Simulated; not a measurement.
The numbers below are computed, except where a source is named.
The roentgenium ion Rg4+, 107 electrons, occupied as [Rn] 5f14 6d6 7s1 (not the ground configuration).

Code: a radial shooting solver on a logarithmic mesh with Libxc functionals. Model: scalar-relativistic Kohn-Sham, BLYP, spin-polarised, spherical densities, finite nucleus; open shells are filled with parallel spins first (spin-orbit coupling, left out, can overturn this in heavy ions); Fermi nuclear charge, rms radius 6.05 fm (estimated from 0.836 A^(1/3) + 0.57 fm).

Energy parts (eV):
part                       energy
total                 -1245705.95
kinetic                1635555.43
electron-nucleus      -3303025.58
Hartree                 440017.82
exchange-correlation    -18253.62

Orbitals (lengths in bohr, moments of r in powers of bohr; r(max) is where P^2 peaks):
orbital  occ.  eigenvalue (eV)    r(max)
1s up       1        -187544.2  0.005403
1s down     1        -187544.2  0.005403
2s up       1        -38041.27   0.03492
2s down     1        -38041.08   0.03492
2p up       3        -28786.41   0.03224
2p down     3        -28786.24   0.03224
3s up       1        -10199.29    0.1010
3s down     1        -10199.20    0.1010
3p up       3        -7726.850    0.1092
3p down     3        -7726.765    0.1092
3d up       5        -6194.609   0.09049
3d down     5        -6194.472   0.09049
4s up       1        -2926.784    0.2238
4s down     1        -2926.617    0.2238
4p up       3        -2126.501    0.2499
4p down     3        -2126.350    0.2499
4d up       5        -1543.429    0.2526
4d down     5        -1543.251    0.2526
4f up       7        -997.8088    0.2130
4f down     7        -997.6377    0.2130
5s up       1        -783.6045    0.4467
5s down     1        -783.2273    0.4467
5p up       3        -518.0358    0.5108
5p down     3        -517.6939    0.5108
5d up       5        -306.8993    0.5623
5d down     5        -306.5478    0.5624
6s up       1        -176.5736    0.8909
6s down     1        -175.2778    0.8888
5f up       7        -113.6908    0.6256
5f down     7        -113.0670    0.6253
6p up       3        -106.2388     1.082
6p down     3        -103.9332     1.076
6d up       5         -52.9526     1.384
6d down     1         -49.9801     1.374
7s up       1         -49.2428     1.940
7s down     0         -46.7453     1.957

The highest occupied level is 7s up at -49.243 eV. The density falls to 0.001 e/bohr^3 at r = 3.47 bohr. The spin density at the nucleus is 2306 e/bohr^3 (1s 6, 2s -13, 3s 7, 4s 10, 5s 0, 6s -180, 7s 2476). Summed over all electrons, <r^2> = 51.04 bohr^2, which gives a Langevin (diamagnetic) susceptibility term of -40.4 x 10^-6 cm^3/mol. The electron density at the nucleus is 3.698e+07 e/bohr^3 (large components only). Spin moment in Bohr magnetons: 5.

The run behind this took 0.3 s on one thread (processor not recorded).
